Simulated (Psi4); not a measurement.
F$_{2}$Y (SMILES [F][Y+][F]), charge +1, singlet, at a GFN2-xTB geometry (such geometries of metal compounds can be far from the true shape) (the multiplicity is a formal guess) (core potentials on Y). Base run: SVWN/def2-TZVPD (Psi4).

Psi4 was given this input:
```
memory 2 GB

molecule mol {
1 1
Y     0.416743    0.248072    0.097045
F    -1.255934    0.467479   -1.263367
F    -0.549952   -1.542459    0.842839
}

set {
  basis def2-tzvpd
  reference rks
}

energy('svwn')
print_variables()
```

Variants of this job, named by their change:

```
change                                                   ΔE vs base (mEh)  basis functions  orbitals kept  SCF cycles
-------------------------------------------------------  ----------------  ---------------  -------------  ----------
base                                                                0.000              120            120          10
s_orthogonalization = partialcholesky                               0.000              120            120          10
s_tolerance = 1e-3 (with s_orthogonalization canonical)             0.000              120            120          10
s_tolerance = 1e-4 (with s_orthogonalization canonical)             0.000              120            120          10
s_tolerance = 1e-2 (with s_orthogonalization canonical)             0.687              120            116          10
s_tolerance = 1e-6 (with s_orthogonalization canonical)             0.000              120            120          10
s_orthogonalization = symmetric                                     0.000              120            120          10
puream = off                                                            ?                ?              ?          11
s_tolerance = 1e-5 (with s_orthogonalization canonical)             0.000              120            120          10
```

Question: What belongs in the gaps?

Answer: 
- puream = off, ΔE vs base (mEh): -3.867
- puream = off, basis functions: 138
- puream = off, orbitals kept: 138
